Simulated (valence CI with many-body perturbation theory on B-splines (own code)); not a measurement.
**Level structure of Md LIII**

Method: relativistic CI+MBPT: three valence electrons over a frozen Dirac-Fock core [Kr] 4d10, radial functions for each j: 7 s, 7 p, 7 d, 7 f, 4 g, 2 h, with the one-electron correlation potential Σ1 (screened to all orders), the two-electron term Σ2, the three-electron term Σ3, Breit, model QED; selected single and double excitations, second order for the rest, scaled by the run's own slope (own B-spline code, finite nucleus).

No measured spectrum was set against this ion. As an estimate, large intervals hold to a few tenths of a per cent, small ones and those within an open d or f shell to about a per cent. The list stops below the first excitations out of the core.

Levels 1 to 41 of 41, with energies above the lowest level, (4f5/2^3) J=9/2. "Leading %" is the weight of the configuration and term that name the level; weights of strongly mixed levels are sums over their largest components and can fall short. In the jj column 3d3/2^4 stands for four electrons in 3d with j = 3/2. Lifetimes count E1, E2, E3, M1 and M2 decay at the calculated energies, and are blank where another channel may lead or the interval is too uncertain; long ones can be off by a factor of two.

| No. | Configuration | Term | J | E (cm⁻¹) | Leading % | Lifetime | Leading jj |
| --- | --- | --- | --- | --- | --- | --- | --- |
| 1 | 4f3 | 4I° | 9/2 | 0 | 58 |  | 4f5/2^3 (98 %) |
| 2 | 4f3 | 2D° | 3/2 | 68443 | 44 |  | 4f5/2^3 (98 %) |
| 3 | 4f3 | 4G° | 5/2 | 112750 | 41 | 19.6 ms | 4f5/2^3 (97 %) |
| 4 | 4f3 | 4I° | 11/2 | 185700 | 86 | 5.34 μs | 4f5/2^2 4f7/2 (99 %) |
| 5 | 4f3 | 2G° | 9/2 | 221250 | 35 | 8.69 μs | 4f5/2^2 4f7/2 (98 %) |
| 6 | 4f3 | 2K° | 13/2 | 245570 | 56 | 327 μs | 4f5/2^2 4f7/2 (95 %) |
| 7 | 4f3 | 4F° | 5/2 | 247410 | 64 | 9.85 μs | 4f5/2^2 4f7/2 (99 %) |
| 8 | 4f3 | 4S° | 3/2 | 249970 | 36 | 10.5 μs | 4f5/2^2 4f7/2 (99 %) |
| 9 | 4f3 | 2G° | 7/2 | 250880 | 54 | 33.4 μs | 4f5/2^2 4f7/2 (99 %) |
| 10 | 4f3 | 2L° | 15/2 | 277610 | 47 | 3.81 ms | 4f5/2^2 4f7/2 (96 %) |
| 11 | 4f3 | 4G° | 7/2 | 282120 | 58 | 8.12 μs | 4f5/2^2 4f7/2 (97 %) |
| 12 | 4f3 | 4D° | 1/2 | 302320 | 64 | 11.3 μs | 4f5/2^2 4f7/2 (99 %) |
| 13 | 4f3 | 4D° | 5/2 | 302470 | 38 | 8.34 μs | 4f5/2^2 4f7/2 (98 %) |
| 14 | 4f3 | 4D° | 3/2 | 303400 | 43 | 23.2 μs | 4f5/2^2 4f7/2 (97 %) |
| 15 | 4f3 | 2I° | 11/2 | 305290 | 44 | 135 μs | 4f5/2^2 4f7/2 (98 %) |
| 16 | 4f3 | 2H° | 9/2 | 329820 | 37 | 174 μs | 4f5/2^2 4f7/2 (90 %) |
| 17 | 4f3 | 4I° | 13/2 | 399870 | 67 | 3.34 μs | 4f5/2 4f7/2^2 (96 %) |
| 18 | 4f3 | 4D° | 7/2 | 429380 | 40 | 15.5 μs | 4f5/2^2 4f7/2 (70 %) |
| 19 | 4f3 | 2H° | 9/2 | 435190 | 41 | 3.96 μs | 4f5/2 4f7/2^2 (98 %) |
| 20 | 4f3 | 4I° | 15/2 | 443780 | 50 |  | 4f5/2 4f7/2^2 (90 %) |
| 21 | 4f3 | 2H° | 11/2 | 446030 | 67 | 6.93 μs | 4f5/2 4f7/2^2 (96 %) |
| 22 | 4f3 | 2G° | 7/2 | 449270 | 40 | 5.11 μs | 4f5/2 4f7/2^2 (88 %) |
| 23 | 4f3 | 4S° | 3/2 | 457330 | 40 |  | 4f5/2 4f7/2^2 (98 %) |
| 24 | 4f3 | 2D° | 5/2 | 477980 | 68 | 6.76 μs | 4f5/2 4f7/2^2 (98 %) |
| 25 | 4f3 | 4G° | 9/2 | 480440 | 46 | 4.72 μs | 4f5/2 4f7/2^2 (95 %) |
| 26 | 4f3 | 2P° | 1/2 | 495670 | 64 | 7.01 μs | 4f5/2 4f7/2^2 (99 %) |
| 27 | 4f3 | 2I° | 11/2 | 496230 | 37 | 8.18 μs | 4f5/2 4f7/2^2 (98 %) |
| 28 | 4f3 | 2I° | 13/2 | 502170 | 85 | 12.0 μs | 4f5/2 4f7/2^2 (99 %) |
| 29 | 4f3 | 2L° | 17/2 | 510280 | 100 | 13.1 μs | 4f5/2 4f7/2^2 (100 %) |
| 30 | 4f3 | 2D° | 3/2 | 515480 | 46 | 3.75 μs | 4f5/2 4f7/2^2 (98 %) |
| 31 | 4f3 | 2F° | 5/2 | 528100 | 48 | 3.02 μs | 4f5/2 4f7/2^2 (99 %) |
| 32 | 4f3 | 2F° | 7/2 | 550310 | 36 | 6.31 μs | 4f5/2 4f7/2^2 (82 %) |
| 33 | 4f3 | 2G° | 9/2 | 569660 | 75 |  | 4f5/2 4f7/2^2 (91 %) |
| 34 | 4f3 | 2F° | 7/2 | 592510 | 49 | 8.90 μs | 4f5/2 4f7/2^2 (93 %) |
| 35 | 4f3 | 2K° | 15/2 | 629790 | 50 | 3.27 μs | 4f7/2^3 (94 %) |
| 36 | 4f3 | 2G° | 9/2 | 660930 | 50 | 3.19 μs | 4f7/2^3 (95 %) |
| 37 | 4f3 | 2F° | 5/2 | 664810 | 50 |  | 4f5/2 4f7/2^2 (74 %) |
| 38 | 4f3 | 2H° | 11/2 | 684620 | 51 | 3.12 μs | 4f7/2^3 (96 %) |
| 39 | 4f3 | 2D° | 3/2 | 687800 | 44 | 3.02 μs | 4f7/2^3 (99 %) |
| 40 | 4f3 | 2F° | 5/2 | 776050 | 64 | 3.17 μs | 4f7/2^3 (73 %) |
| 41 | 4f3 | 2F° | 7/2 | 805230 | 63 | 2.20 μs | 4f7/2^3 (92 %) |

The ionisation energy to 4f2 3H_4 of the next ion comes out as 2921.7 eV (NIST: 2860 ± 150 eV (theoretical)). All 41 levels together are meant to be complete up to 2280300 cm⁻¹.

Run time: the run behind this took 41 s of wall time on one thread of Intel Xeon at 2.3 GHz. The host was shared with other jobs.
